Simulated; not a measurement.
Results of a calculation; reference values are marked as such.
Correlation energies from several functionals, in hartree. Species: Zn [Ar] 3d10 4s2; Lr3+ [Rn] 5f14; Ba [Xe] 6s2; N4+ [He] 2s1. Level of theory: non-relativistic Kohn-Sham, exchange-only LDA, spin-polarised, spherical densities, point nucleus (a radial shooting solver on a logarithmic mesh with Libxc functionals). Every spin shell is full or empty, so the densities are truly spherical. Functionals are evaluated on that one density, not self-consistently.

functional,Zn,Lr3+,Ba,N4+
PW92,-2.6504,-10.977,-5.3535,-0.21424
VWN5,-2.6627,-11.020,-5.3760,-0.21527
Wigner,-1.5839,-5.4639,-2.9685,-0.11379
Chachiyo,-2.6094,-10.869,-5.2853,-0.21061
PBE,-1.3984,-6.6167,-3.0052,-0.056877
LYP,-1.4292,-5.6292,-2.8313,-0.074375
AM05,-2.4389,-10.405,-4.9924,-0.18751
SCAN,-1.4241,-6.6775,-3.0160,-0.055917
B95,-1.6734,-8.2970,-3.6849,-0.077012
Tao-Mo,-1.3335,-6.5007,-2.9067,-0.039677

Timing: 4 timed runs behind this took 0.05 to 0.23 s of wall time each, on one thread (processor not recorded).
